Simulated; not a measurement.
Lv, 116 electrons, occupied as [Rn] 5f14 6d10 7s2 7p4 (a chosen configuration; the ground configuration is not known).

Method: scalar-relativistic Kohn-Sham, LDA (Slater exchange, Perdew-Wang correlation), spin-unpolarised, spherical densities, finite nucleus; Fermi nuclear charge, rms radius 6.12 fm (estimated from 0.836 A^(1/3) + 0.57 fm); computed with a radial shooting solver on a logarithmic mesh with Libxc functionals.

Energy parts (hartree):
part                        energy
total                  -51620.5791
kinetic                 70642.2405
electron-nucleus      -139662.0476
Hartree                 18105.9478
exchange-correlation     -706.7199

Orbitals (lengths in bohr, moments of r in powers of bohr; <r^-3> diverges for s and p1/2; r(max) is where P^2 peaks; r(90%) holds 90 % of the orbital's charge):
orbital  occ.  eigenvalue (hartree)    r(max)  r(90%)  <r^-3>      <r^4>
1s          2             -7785.049  0.004753  0.0176       -  4.928e-08
2s          2             -1614.418   0.03189  0.0611       -  5.836e-06
2p          6             -1180.018   0.03033  0.0654  138200  7.703e-06
3s          2             -436.7985   0.09309   0.149       -  0.0002101
3p          6             -321.5299    0.1030   0.168   36960  0.0003328
3d         10             -256.7239   0.08572   0.160    3062  0.0002726
4s          2             -127.3193    0.2067   0.308       -   0.003900
4p          6             -90.08476    0.2349   0.353   10900   0.006680
4d         10             -65.48998    0.2380   0.372   855.6   0.008153
4f         14             -43.34141    0.1997   0.363   200.9   0.007231
5s          2             -34.50231    0.4098   0.592       -    0.05457
5p          6             -21.94895    0.4750   0.696    3218     0.1039
5d         10             -12.85266    0.5213   0.794   225.8     0.1738
5f         14              -4.62821    0.5662   0.955   40.67     0.3605
6s          2              -7.03600    0.7995    1.18       -     0.8567
6p          6              -3.47846    0.9729    1.48   713.7      2.152
6d         10              -0.97615     1.215    2.06   33.68      8.015
7s          2              -0.79817     1.737    2.81       -      27.26
7p          4              -0.19896     2.492    4.54   65.76      184.1

The highest occupied level is 7p at -5.414 eV. The density falls to 0.001 e/bohr^3 at r = 4.91 bohr. Summed over all electrons, <r^2> = 96.72 bohr^2, which gives a Langevin (diamagnetic) susceptibility term of -76.6 x 10^-6 cm^3/mol. The electron density at the nucleus is 5.886e+07 e/bohr^3 (large components only).

Timing: the run behind this took 3.7 s of wall time on one thread (processor not recorded).
